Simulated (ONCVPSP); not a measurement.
## palladium (Pd): ONCV pseudisation with PBE, scalar-relativistic reference atom.

The input file (ONCVPSP 4.0.1):

```
# ATOM AND REFERENCE CONFIGURATION
# atsym  z   nc   nv     iexc    psfile
  Pd 46.00    6    3        4      upf
#
#   n    l    f
    1    0    2.00
    2    0    2.00
    2    1    6.00
    3    0    2.00
    3    1    6.00
    3    2   10.00
    4    0    2.00
    4    1    6.00
    4    2    9.50
#
# PSEUDOPOTENTIAL AND OPTIMIZATION
# lmax
    2
#
#   l,   rc,      ep,       ncon, nbas, qcut
    0    1.25    0.00    4    8    7.40
    1    1.15    0.00    4    8    6.50
    2    1.55    0.00    4    9   12.10
#
# LOCAL POTENTIAL
# lloc, lpopt,  rc(5),   dvloc0
    2    5    1.55    0.00
#
# VANDERBILT-KLEINMAN-BYLANDER PROJECTORs
# l, nproj, debl
    0    2    2.90
    1    2    1.40
    2    0    0.40
#
# MODEL CORE CHARGE
# icmod, fcfact, rcfact
    0    0.00    0.00
#
# LOG DERIVATIVE ANALYSIS
# epsh1, epsh2, depsh
   -5.00    5.00    0.04
#
# OUTPUT GRID
# rlmax, drl
    6.00    0.01
#
# TEST CONFIGURATIONS
# ncnf
    4
# nvcnf
#   n    l    f
    3
    4    0    2.00
    4    1    6.00
    4    2   10.00
#
    3
    4    0    2.00
    4    1    6.00
    4    2    9.00
#
    3
    4    0    2.00
    4    1    6.00
    4    2    8.00
#
    4
    4    0    2.00
    4    1    6.00
    4    2    9.00
    5    0    1.00
#
```

Command:

```bash
oncvpsp.x < Pd.dat > Pd.out
```

Output (shortened: citation, most of the input echo, consistency checks and plot data are left out):

```
ONCVPSP  (Optimized Norm-Conservinng Vanderbilt PSeudopotential)
scalar-relativistic version 4.0.1

test_data: rc < rc(lloc) for l = 0.  Not allowed.
test_data: rc < rc(lloc) for l = 1.  Not allowed.
ERROR: test_data found   2 ERROR; stopping
```

The run stopped because the input breaks a rule of the program: no channel may have a smaller radius than the local channel.

The run took about 0.02 s on one core of a shared server CPU.
